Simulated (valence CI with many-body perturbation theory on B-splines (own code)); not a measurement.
**Questions on Es⁹²⁺**

Method: relativistic CI+MBPT: five valence electrons over a frozen Dirac-Fock core [He], radial functions for each j: 9 s, 9 p, 8 d, 6 f, 3 g, 1 h, with the one-electron correlation potential Σ1 (screened to all orders), the two-electron term Σ2, the three-electron term Σ3, Breit, model QED; selected single and double excitations, second order for the rest, scaled by the run's own slope (own B-spline code, finite nucleus).

The last digits are not significant, and no measured levels were compared; by estimate large intervals hold to a few tenths of a per cent, small ones and those within an open d or f shell to about a per cent. Among the levels kept, up to 1900 cm⁻¹ of a level comes from second order outside the variational space, and about a tenth of that is noise between levels of different J, which matters for small intervals.

Levels are named by their leading jj configuration (3d3/2^4 stands for four electrons in 3d with j = 3/2), which in mixed levels can hold well under half, so a name can repeat and another be missing.

Rates and lifetimes use the calculated energies. Strong lines usually hold to 10 to 20 %, long lifetimes can be off by a factor of two.

Q: What is the ground level?

A: (2s^2 2p1/2^2 2p3/2) J=3/2, composition 50 % 2s2.2p3 2P° + 28 % 2s2.2p3 2D° + 23 % 2s2.2p3 4S°, g = 1.272.

Q: Among levels below 183280 × 10³ cm⁻¹, which E1 lines absorb most strongly from the ground level?

A: to (2s^2 2p1/2^2 3d5/2) J=5/2 at 0.06953 nm, f = 0.538; to (2s 2p1/2^2 2p3/2^2) J=3/2 at 0.1924 nm, f = 0.236; to (2s 2p1/2^2 2p3/2 3p1/2) J=5/2 at 0.05665 nm, f = 0.140.

Q: What is the ionisation energy?

A: 31131 eV; NIST lists 31100 ± 400 eV (theoretical).

Q: What are the static dipole polarisabilities of the lowest levels?

A: (2s^2 2p1/2^2 2p3/2) J=3/2 1.13e-05 (tensor 1.7e-06) bohr³, of which the core gives 4.82e-08.

Q: How well does LS coupling describe the low levels?

A: Among the lowest 20 levels the leading LS term, summed over configurations, holds 64 % on average. For single configurations the figures are 64 % in LS and 100 % in jj coupling. Terms mix most in the J = 3/2 level at 139660 × 10³ cm⁻¹, where the leading one holds 36 %.

Q: Name the longest-lived excited levels whose lifetime is computed, and their main decay.

A: (2s^2 2p1/2 2p3/2^2) J=5/2 at 46240 × 10³ cm⁻¹ lives 3.41 ps, mostly by M1 to (2s^2 2p1/2^2 2p3/2) J=3/2.

Q: Where does the other parity begin?

A: At (2s 2p1/2^2 2p3/2^2) J=5/2, 50640 × 10³ cm⁻¹.

Time and hardware: the calculation behind this needed 24 s (wall time) on one thread of Arm Neoverse V1. The host was shared with other jobs, which can slow a run.
